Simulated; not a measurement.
**Nudged elastic band run: C2H11AlBNSi**

Input file:

```yaml
crystal:
  periodic: [false, false, false]
  atoms:
    - { symbol: B, position_ang: [-1.154515, -1.320107, 0.172451] }
    - { symbol: C, position_ang: [-0.268778, -0.231923, -0.317617] }
    - { symbol: "N", position_ang: [-0.204399, 0.17468, -1.683038] }
    - { symbol: Al, position_ang: [0.686074, -2.340013, -0.035386] }
    - { symbol: C, position_ang: [0.595911, 0.677714, 0.584934] }
    - { symbol: Si, position_ang: [-0.219003, 2.36822, 0.819679] }
    - { symbol: H, position_ang: [-1.847825, -1.860727, -0.599615] }
    - { symbol: H, position_ang: [-1.342301, -1.406323, 1.322196] }
    - { symbol: H, position_ang: [-0.67407, -0.474175, -2.353651] }
    - { symbol: H, position_ang: [0.728151, 0.490213, -2.042346] }
    - { symbol: H, position_ang: [1.557412, -2.577668, 1.164346] }
    - { symbol: H, position_ang: [1.052912, -2.932437, -1.36687] }
    - { symbol: H, position_ang: [0.718704, 0.199742, 1.567099] }
    - { symbol: H, position_ang: [1.603398, 0.818231, 0.155074] }
    - { symbol: H, position_ang: [-1.558464, 2.205595, 1.331668] }
    - { symbol: H, position_ang: [-0.257276, 3.073314, -0.439863] }
    - { symbol: H, position_ang: [0.565069, 3.135364, 1.761338] }
basis:
  gaussian: { orbitals: STO-3G }
hamiltonian:
  xc: b3lyp
  dispersion: d4
neb:
  order_check: false
  images: 5
  f_tol: 0.03
  max_iterations: 26
  final_atoms:
    - { symbol: B, position_ang: [-1.08419104, -1.33802454, 0.35545154] }
    - { symbol: C, position_ang: [-0.29643331, -0.24760793, -0.27629241] }
    - { symbol: "N", position_ang: [-0.41515915, 0.1147306, -1.65059242] }
    - { symbol: Al, position_ang: [0.73900283, -2.32563993, -0.05389522] }
    - { symbol: C, position_ang: [0.6472325, 0.7131163, 0.48270125] }
    - { symbol: Si, position_ang: [-0.18532109, 2.38642045, 0.7744086] }
    - { symbol: H, position_ang: [-1.85521091, -1.9203778, -0.30438371] }
    - { symbol: H, position_ang: [-1.12265154, -1.38797593, 1.52193696] }
    - { symbol: H, position_ang: [-0.94511867, -0.56862682, -2.236892] }
    - { symbol: H, position_ang: [0.45657551, 0.4400215, -2.13323664] }
    - { symbol: H, position_ang: [1.76271927, -2.50371274, 1.0302557] }
    - { symbol: H, position_ang: [0.9465888, -2.95715193, -1.40168748] }
    - { symbol: H, position_ang: [0.90907954, 0.26922997, 1.45368594] }
    - { symbol: H, position_ang: [1.58689012, 0.86824013, -0.07648392] }
    - { symbol: H, position_ang: [-0.39846777, 3.05384895, -0.48789003] }
    - { symbol: H, position_ang: [0.68215193, 3.20241948, 1.59336196] }
    - { symbol: H, position_ang: [-1.44668704, 2.20079026, 1.44995088] }
  initial_path:
    images:
      - { positions_ang: [[-1.154515, -1.320107, 0.172451], [-0.268778, -0.231923, -0.317617], [-0.204399, 0.17468, -1.683038], [0.686074, -2.340013, -0.035386], [0.595911, 0.677714, 0.584934], [-0.219003, 2.36822, 0.819679], [-1.847825, -1.860727, -0.599615], [-1.342301, -1.406323, 1.322196], [-0.67407, -0.474175, -2.353651], [0.728151, 0.490213, -2.042346], [1.557412, -2.577668, 1.164346], [1.052912, -2.932437, -1.36687], [0.718704, 0.199742, 1.567099], [1.603398, 0.818231, 0.155074], [-1.558464, 2.205595, 1.331668], [-0.257276, 3.073314, -0.439863], [0.565069, 3.135364, 1.761338]] }
      - { positions_ang: [[-1.21600068, -1.21818254, 0.29398541], [-0.20008938, -0.32352179, -0.29152275], [-0.28051687, 0.10809572, -1.65354192], [0.85639924, -2.26984354, -0.14681942], [0.62589777, 0.64763428, 0.56897256], [-0.2269447, 2.32883268, 0.76769481], [-2.03918953, -1.52088228, -0.39212801], [-1.32432754, -1.38886562, 1.42396344], [-0.72464728, -0.57707846, -2.26757224], [0.64710306, 0.40862961, -2.04866587], [1.57569854, -2.6712888, 1.10970601], [1.22808207, -2.85408416, -1.50183838], [0.76147969, 0.22508652, 1.57095686], [1.61463102, 0.81987615, 0.13240769], [-1.55140025, 2.17710574, 0.87515691], [0.01370423, 3.15388805, -0.27144865], [0.2211206, 2.95429844, 1.87109257]] }
      - { positions_ang: [[-1.27748636, -1.11625808, 0.41551982], [-0.13140076, -0.41512058, -0.26542849], [-0.35663474, 0.04151144, -1.62404585], [1.02672449, -2.19967407, -0.25825285], [0.65588454, 0.61755456, 0.55301112], [-0.23488641, 2.28944536, 0.71571062], [-2.23055406, -1.18103756, -0.18464102], [-1.30635408, -1.37140824, 1.52573088], [-0.77522456, -0.67998193, -2.18149349], [0.56605512, 0.32704623, -2.05498575], [1.59398509, -2.7649096, 1.05506602], [1.40325214, -2.77573133, -1.63680676], [0.80425539, 0.25043103, 1.57481472], [1.62586403, 0.8215213, 0.10974138], [-1.54433651, 2.14861648, 0.41864582], [0.28468446, 3.2344621, -0.1030343], [-0.1228278, 2.77323288, 1.98084713]] }
      - { positions_ang: [[-1.33897203, -1.01433362, 0.53705423], [-0.06271214, -0.50671937, -0.23933424], [-0.43275261, -0.02507284, -1.59454977], [1.19704973, -2.12950461, -0.36968627], [0.68587131, 0.58747485, 0.53704967], [-0.24282811, 2.25005804, 0.66372642], [-2.42191859, -0.84119284, 0.02284597], [-1.28838062, -1.35395086, 1.62749831], [-0.82580184, -0.78288539, -2.09541473], [0.48500719, 0.24546284, -2.06130562], [1.61227163, -2.8585304, 1.00042603], [1.57842221, -2.69737849, -1.77177514], [0.84703108, 0.27577555, 1.57867259], [1.63709705, 0.82316645, 0.08707507], [-1.53727276, 2.12012723, -0.03786527], [0.55566469, 3.31503615, 0.06538005], [-0.4667762, 2.59216732, 2.0906017]] }
      - { positions_ang: [[-1.25404504, -1.1222306, 0.47652], [-0.1406192, -0.42034889, -0.25165363], [-0.42688812, 0.0215283, -1.61323066], [1.04436743, -2.19488305, -0.26442259], [0.67299171, 0.62935533, 0.51893353], [-0.2236591, 2.29551218, 0.70062048], [-2.23301603, -1.20092116, -0.08623059], [-1.23313759, -1.36529255, 1.5923112], [-0.86557411, -0.71146586, -2.14257382], [0.47552996, 0.31031573, -2.08528263], [1.66242085, -2.74025785, 1.01036926], [1.36781107, -2.78396964, -1.64841259], [0.8677139, 0.27359369, 1.53701037], [1.62036141, 0.83819101, 0.0325554], [-1.1576711, 2.4313678, -0.18787352], [0.59782711, 3.27749726, 0.57470735], [-0.79341315, 2.4617083, 1.87705143]] }
      - { positions_ang: [[-1.16911804, -1.23012757, 0.41598577], [-0.21852625, -0.33397841, -0.26397302], [-0.42102363, 0.06812945, -1.63191154], [0.89168513, -2.26026149, -0.1591589], [0.66011211, 0.67123582, 0.50081739], [-0.2044901, 2.34096632, 0.73751454], [-2.04411347, -1.56064948, -0.19530715], [-1.17789457, -1.37663424, 1.55712408], [-0.90534639, -0.64004634, -2.18973291], [0.46605274, 0.37516861, -2.10925963], [1.71257006, -2.62198529, 1.02031248], [1.15719994, -2.87056078, -1.52505003], [0.88839672, 0.27141183, 1.49534815], [1.60362577, 0.85321557, -0.02196426], [-0.77806943, 2.74260837, -0.33788177], [0.63998952, 3.23995837, 1.08403466], [-1.1200501, 2.33124928, 1.66350115]] }
      - { positions_ang: [[-1.08419104, -1.33802454, 0.35545154], [-0.29643331, -0.24760793, -0.27629241], [-0.41515915, 0.1147306, -1.65059242], [0.73900283, -2.32563993, -0.05389522], [0.6472325, 0.7131163, 0.48270125], [-0.18532109, 2.38642045, 0.7744086], [-1.85521091, -1.9203778, -0.30438371], [-1.12265154, -1.38797593, 1.52193696], [-0.94511867, -0.56862682, -2.236892], [0.45657551, 0.4400215, -2.13323664], [1.76271927, -2.50371274, 1.0302557], [0.9465888, -2.95715193, -1.40168748], [0.90907954, 0.26922997, 1.45368594], [1.58689012, 0.86824013, -0.07648392], [-0.39846777, 3.05384895, -0.48789003], [0.68215193, 3.20241948, 1.59336196], [-1.44668704, 2.20079026, 1.44995088]] }
```

Run as:

```bash
$ dft run input.yaml --threads 1 --pin off --max-ram 2048MiB --backend cpu --events-out ev --progress --plain --runs-dir out
```

Output, in part (warnings, iteration lines):

```
NEB end point (image 0): max|allowed force component| = 1.455e-2 eV/Å (the criterion of neb.relax_end_points is 1.000e-2)
NEB end point (image 6): max|allowed force component| = 9.537e-3 eV/Å (the criterion of neb.relax_end_points is 1.000e-2)
NEB iter   1: max|band force component| = 5.446e0 eV/Å  barrier→ = 1.9083 eV  barrier← = 1.9083 eV  Δτ_max = 0.2000 Å  (161 SCF iters)
NEB iter   2: max|band force component| = 1.799e0 eV/Å  barrier→ = 0.7665 eV  barrier← = 0.7665 eV  Δτ_max = 0.1985 Å  (126 SCF iters)
NEB iter   3: max|band force component| = 1.177e0 eV/Å  barrier→ = 0.5152 eV  barrier← = 0.5152 eV  Δτ_max = 0.1880 Å  (127 SCF iters)
NEB iter   4: max|band force component| = 5.935e-1 eV/Å  barrier→ = 0.3556 eV  barrier← = 0.3556 eV  Δτ_max = 0.1985 Å  (129 SCF iters)
NEB iter   5: max|band force component| = 5.413e-1 eV/Å  barrier→ = 0.2640 eV  barrier← = 0.2640 eV  Δτ_max = 0.1988 Å  (128 SCF iters)
NEB iter   6: max|band force component| = 4.537e-1 eV/Å  barrier→ = 0.2112 eV  barrier← = 0.2112 eV  CI = image 3  Δτ_max = 0.1990 Å  (128 SCF iters)
NEB iter   7: max|band force component| = 5.373e-1 eV/Å  barrier→ = 0.1667 eV  barrier← = 0.1667 eV  CI = image 3  Δτ_max = 0.1814 Å  (130 SCF iters)
NEB iter   8: max|band force component| = 2.417e-1 eV/Å  barrier→ = 0.1184 eV  barrier← = 0.1184 eV  CI = image 3  Δτ_max = 0.1986 Å  (129 SCF iters)
NEB iter   9: max|band force component| = 3.895e-1 eV/Å  barrier→ = 0.0972 eV  barrier← = 0.0972 eV  CI = image 3  Δτ_max = 0.1048 Å  (129 SCF iters)
NEB iter  10: max|band force component| = 1.545e0 eV/Å  barrier→ = 0.2032 eV  barrier← = 0.2033 eV  CI = image 4  Δτ_max = 0.0505 Å  (130 SCF iters)
NEB iter  11: max|band force component| = 1.126e0 eV/Å  barrier→ = 0.1433 eV  barrier← = 0.1433 eV  CI = image 4  Δτ_max = 0.1004 Å  (131 SCF iters)
NEB iter  12: max|band force component| = 6.162e-1 eV/Å  barrier→ = 0.0787 eV  barrier← = 0.0787 eV  CI = image 4  Δτ_max = 0.1121 Å  (130 SCF iters)
NEB iter  13: max|band force component| = 1.663e-1 eV/Å  barrier→ = 0.0691 eV  barrier← = 0.0691 eV  CI = image 3  Δτ_max = 0.0670 Å  (128 SCF iters)
NEB iter  14: max|band force component| = 6.459e-2 eV/Å  barrier→ = 0.0668 eV  barrier← = 0.0668 eV  CI = image 3  Δτ_max = 0.1179 Å  (131 SCF iters)
NEB iter  15: max|band force component| = 1.198e-1 eV/Å  barrier→ = 0.0623 eV  barrier← = 0.0623 eV  CI = image 3  Δτ_max = 0.0589 Å  (133 SCF iters)
NEB iter  16: max|band force component| = 1.135e-1 eV/Å  barrier→ = 0.0606 eV  barrier← = 0.0607 eV  CI = image 3  Δτ_max = 0.0589 Å  (132 SCF iters)
NEB iter  17: max|band force component| = 1.244e-1 eV/Å  barrier→ = 0.0589 eV  barrier← = 0.0589 eV  CI = image 3  Δτ_max = 0.0295 Å  (130 SCF iters)
NEB iter  18: max|band force component| = 5.151e-2 eV/Å  barrier→ = 0.0582 eV  barrier← = 0.0583 eV  CI = image 3  Δτ_max = 0.0589 Å  (130 SCF iters)
NEB iter  19: max|band force component| = 6.867e-2 eV/Å  barrier→ = 0.0571 eV  barrier← = 0.0571 eV  CI = image 3  Δτ_max = 0.0295 Å  (130 SCF iters)
Error: SIGTERM received: run cancelled behind 730 evaluations of the mean field
```

The run was cut off at its time limit. The band didn't meet its force threshold, so its energies are provisional: the largest band force was still 0.07 eV/Å, and over the last iterations the top stayed at 0.06 eV. Limits of this set-up: minimal basis.

Final band (atoms are numbered from 1 in the order of the input):

```tsv
image	path coordinate (Å)	energy (eV)	dihedral C2–C5–Si6–H15 (°)
0	0.00	0.000	55
1	0.75	0.011	38
2	1.51	0.040	17
3	2.26	0.057	-3
4	3.10	0.039	-27
5	3.94	0.011	-48
6	4.78	0.000	-66
```

Time of the run: 23 min on 1 CPU thread of a shared host.
